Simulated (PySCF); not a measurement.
CH2NO, charge -1, singlet, geometry from GFN2-xTB (a state made from the parent by changing its charge); HF/cc-pVDZ, IEF-PCM(water) (PySCF).

A correct input:

Here is a job for PySCF.
```python
from pyscf import gto, scf, solvent

mol = gto.M(
    atom='''
N     0.892931   -0.771366   -0.061797
C    -0.274183   -0.220325    0.050898
O    -0.641863    0.971920    0.015273
H     1.605074   -0.042066   -0.204962
H    -1.075592   -1.011781    0.209966
''',
    basis='cc-pvdz',
    charge=-1,
    spin=0,
    verbose=4,
)

mf = scf.RHF(mol)
mf = mf.PCM()
mf.with_solvent.method = 'IEF-PCM'
mf.with_solvent.eps = 78.3553
mf.kernel()
```

It converges to -168.44401 Eh.

Edit:
```diff
 mf.with_solvent.method = 'IEF-PCM'
-mf.with_solvent.eps = 78.3553
+mf.with_solvent.eps = 'water'
 mf.kernel()
```

**Question.** What happens when this is run?

**Answer.** Eps was given the solvent's name. The program stops before any SCF cycle: `TypeError: unsupported operand type(s) for -: 'str' and 'float'`.

Edit:
```diff
 mf = scf.RHF(mol)
-mf = mf.PCM()
-mf.with_solvent.method = 'IEF-PCM'
-mf.with_solvent.eps = 78.3553
+mf.PCM()
 mf.kernel()
```

**Question.** What happens when this is run?

**Answer.** mf.PCM() returns a new object, which wasn't kept. The run ends without an error, but with the wrong result: -168.33266 Eh against -168.44401 Eh for the correct input (69.9 kcal/mol).
